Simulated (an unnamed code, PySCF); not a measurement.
Gas-phase reaction 2 R1 → P1, each structure at its B3LYP-D3(BJ)/def2-SVP stationary point, reached from a drawn start (curvature not checked).
R1, Cl3Ga (SMILES [Cl][Ga]([Cl])[Cl]) (charge 0, multiplicity 1, Z-matrix in Å and degrees):
```
Ga
Cl 1 2.1345
Cl 1 2.1345 2 120.00
Cl 1 2.1345 2 120.00 3 179.93
```
P1: Cl6Ga2 (SMILES [Cl][Ga-]1([Cl])[Cl+][Ga-]([Cl])([Cl])[Cl+]1), charge 0, multiplicity 1.

P less R. No zero-point or thermal terms; no spin–orbit coupling.

Correlated levels freeze the cores. In cc and def2 sets filled d and f shells under p-block atoms count as core.

Run with the unnamed code; PySCF for the D3/D4 terms. Each number belongs to the level named beside it.

PBE/def2-TZVPP gives -0.867 eV for the reaction energy.

**Question.** Predict the shift from PBE, with its sign, for: PBE-D3(BJ)/def2-TZVPP, r2SCAN/def2-TZVPP, PBE0/def2-TZVPP, wB97M-V/def2-TZVPP, MP2/def2-QZVPP, CCSD(T)/def2-TZVPP.

**Answer.** PBE-D3(BJ)/def2-TZVPP -0.185; r2SCAN/def2-TZVPP -0.209; PBE0/def2-TZVPP -0.061; wB97M-V/def2-TZVPP -0.236; MP2/def2-QZVPP -0.279; CCSD(T)/def2-TZVPP -0.210 eV. 0 of 6 lie above PBE; the widest gap is to MP2/def2-QZVPP.
